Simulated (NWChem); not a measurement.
Molecule: C$_{2}$H$_{9}$AlO; SMILES of its parts CO.[CH3][AlH2]

```xyz
13

Al     0.6545    -0.7799    -0.1989
H      0.9925    -0.3182    -1.7056
H      1.9134    -1.0164     0.7780
C     -1.0029    -1.8069     0.0900
H     -1.2599    -1.9047     1.1581
H     -0.8912    -2.8319    -0.3055
H     -1.8769    -1.3728    -0.4259
C     -0.4939     2.0333    -0.1221
O      0.2315     1.0314     0.5824
H     -0.8042     2.8310     0.5681
H     -1.3880     1.5484    -0.5327
H      0.1008     2.4480    -0.9501
H      1.0039     1.3990     1.0306
```
Atoms are numbered in this order, from 1.

Level: PBE0/def2-SVP (NWChem), optimised geometry, unscaled harmonic frequencies. 

Problem. List the harmonic frequencies with IR intensities, and the thermochemistry.

Solution. 
| frequency (cm⁻¹) | IR intensity (km/mol) |
|---|---|
| 49 | 1.8 |
| 97 | 0.2 |
| 107 | 3.7 |
| 150 | 4.0 |
| 195 | 1.5 |
| 368 | 32.7 |
| 404 | 17.8 |
| 447 | 147.5 |
| 536 | 6.4 |
| 575 | 10.5 |
| 634 | 27.9 |
| 740 | 102.0 |
| 754 | 404.3 |
| 791 | 307.6 |
| 1081 | 11.6 |
| 1102 | 114.8 |
| 1178 | 0.9 |
| 1210 | 28.6 |
| 1349 | 37.9 |
| 1426 | 0.8 |
| 1428 | 0.8 |
| 1465 | 3.0 |
| 1473 | 7.4 |
| 1480 | 12.6 |
| 1836 | 353.6 |
| 1853 | 173.8 |
| 3035 | 7.6 |
| 3068 | 25.0 |
| 3126 | 14.4 |
| 3139 | 13.1 |
| 3173 | 10.5 |
| 3204 | 2.6 |
| 3863 | 129.2 |

The zero-point energy comes out as 64.8 kcal/mol, the thermal correction to the enthalpy at 298.15 K (with zero-point energy) is 70.5 kcal/mol and the heat capacity Cv is 26.9 cal/(mol K). The entropy at 298.15 K and 1 atm (symmetry number 1) is 86.7 cal/(mol K) and the dipole moment is 4.97 D.

Rigid rotor and harmonic oscillator; modes under 100 cm⁻¹ make the entropy uncertain.
